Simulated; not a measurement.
Lv2+, configuration [Rn] 5f14 6d9 7s2 7p3 (not the ground configuration).

All-electron calculation, scalar-relativistic Kohn-Sham, PBE, spin-polarised, spherical densities, finite nucleus; open shells are filled with parallel spins first (spin-orbit coupling, left out, can overturn this in heavy ions); Fermi nuclear charge, rms radius 6.12 fm (estimated from 0.836 A^(1/3) + 0.57 fm). Program: a radial shooting solver on a logarithmic mesh with Libxc functionals.

Energy parts (eV):
part                       energy
total                 -1405289.68
kinetic                1924218.38
electron-nucleus      -3799854.55
Hartree                 490215.79
exchange-correlation    -19869.29

Orbitals (lengths in bohr, moments of r in powers of bohr; r(max) is where P^2 peaks; r(90%) holds 90 % of the orbital's charge):
| orbital | occ. | eigenvalue (eV) | r(max) | <r> | r(90%) |
|---|---|---|---|---|---|
| 1s up | 1 | -212019.3 | 0.004747 | 0.009133 | 0.0176 |
| 1s down | 1 | -212019.3 | 0.004747 | 0.009133 | 0.0176 |
| 2s up | 1 | -43985.96 | 0.03187 | 0.03842 | 0.0611 |
| 2s down | 1 | -43985.89 | 0.03187 | 0.03842 | 0.0611 |
| 2p up | 3 | -32138.11 | 0.03033 | 0.03966 | 0.0654 |
| 2p down | 3 | -32138.02 | 0.03033 | 0.03966 | 0.0654 |
| 3s up | 1 | -11917.27 | 0.09304 | 0.1009 | 0.149 |
| 3s down | 1 | -11917.22 | 0.09304 | 0.1009 | 0.149 |
| 3p up | 3 | -8773.263 | 0.1030 | 0.1118 | 0.168 |
| 3p down | 3 | -8773.212 | 0.1030 | 0.1118 | 0.168 |
| 3d up | 5 | -7008.015 | 0.08572 | 0.1037 | 0.160 |
| 3d down | 5 | -7007.949 | 0.08572 | 0.1037 | 0.160 |
| 4s up | 1 | -3490.162 | 0.2066 | 0.2150 | 0.308 |
| 4s down | 1 | -3490.077 | 0.2066 | 0.2150 | 0.308 |
| 4p up | 3 | -2474.751 | 0.2347 | 0.2447 | 0.352 |
| 4p down | 3 | -2474.674 | 0.2347 | 0.2447 | 0.352 |
| 4d up | 5 | -1804.380 | 0.2379 | 0.2530 | 0.372 |
| 4d down | 5 | -1804.293 | 0.2379 | 0.2530 | 0.372 |
| 4f up | 7 | -1201.221 | 0.1998 | 0.2392 | 0.363 |
| 4f down | 7 | -1201.137 | 0.1998 | 0.2392 | 0.363 |
| 5s up | 1 | -961.0459 | 0.4100 | 0.4216 | 0.592 |
| 5s down | 1 | -960.8688 | 0.4100 | 0.4216 | 0.592 |
| 5p up | 3 | -619.9438 | 0.4750 | 0.4927 | 0.696 |
| 5p down | 3 | -619.7876 | 0.4750 | 0.4927 | 0.696 |
| 5d up | 5 | -372.2022 | 0.5211 | 0.5529 | 0.794 |
| 5d down | 5 | -372.0349 | 0.5211 | 0.5528 | 0.794 |
| 6s up | 1 | -213.1146 | 0.7997 | 0.8406 | 1.18 |
| 6s down | 1 | -212.6197 | 0.7992 | 0.8399 | 1.18 |
| 5f up | 7 | -148.0352 | 0.5658 | 0.6396 | 0.954 |
| 5f down | 7 | -147.7885 | 0.5657 | 0.6391 | 0.953 |
| 6p up | 3 | -116.2382 | 0.9724 | 1.046 | 1.48 |
| 6p down | 3 | -115.4854 | 0.9718 | 1.044 | 1.48 |
| 6d up | 5 | -47.4426 | 1.207 | 1.379 | 2.01 |
| 6d down | 4 | -46.2611 | 1.203 | 1.366 | 1.99 |
| 7s up | 1 | -41.0480 | 1.712 | 1.883 | 2.67 |
| 7s down | 1 | -39.1091 | 1.696 | 1.866 | 2.65 |
| 7p up | 3 | -21.9871 | 2.304 | 2.576 | 3.68 |
| 7p down | 0 | -19.6676 | 2.299 | 2.594 | 3.72 |

The highest occupied level is 7p up at -21.987 eV. The spin density at the nucleus is -227.1 e/bohr^3 (1s -9.3, 2s -3.3, 3s 6.2, 4s 5.5, 5s 1.4, 6s -68.4, 7s -159.2). Spin moment in Bohr magnetons: 4.

The calculation behind this took 0.31 s on one thread (processor not recorded).
